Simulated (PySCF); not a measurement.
PySCF was given this input:
```python
from pyscf import gto, scf, dft

mol = gto.Mole()
mol.atom = '''
    O    -0.00000000   -0.00000000   -0.97801093
    S     0.00000000    0.00000000    0.48900547
'''
mol.basis = '6-311g**'
mol.spin = 2
mol.verbose = 5
mol.build()

mf = dft.UKS(mol)
mf.xc = 'camb3lyp'
mf = mf.density_fit(auxbasis='def2-universal-jkfit')
mf.kernel()
mf.analyze()
```

Question: Estimate the dipole moment that PySCF with DF-CAMB3LYP/6-311G** returns for this input.

Answer: 1.74 D

Question: Estimate the total energy that DF-CAMB3LYP/6-311G** returns for this input.

Answer: -473.3679 Eh

Question: What is the computed <S^2> (DF-CAMB3LYP/6-311G**)?

Answer: 2.008

Question: Give the nuclear repulsion energy at the level DF-CAMB3LYP/6-311G**.

Answer: 46.1717 Eh

Question: Give the HOMO energy at the level DF-CAMB3LYP/6-311G**.

Answer: -8.79 eV

Question: Estimate the number of basis functions that DF-CAMB3LYP/6-311G** returns for this input.

Answer: 44

These values belong to the state on which the SCF converged, which isn't shown to be the lowest.
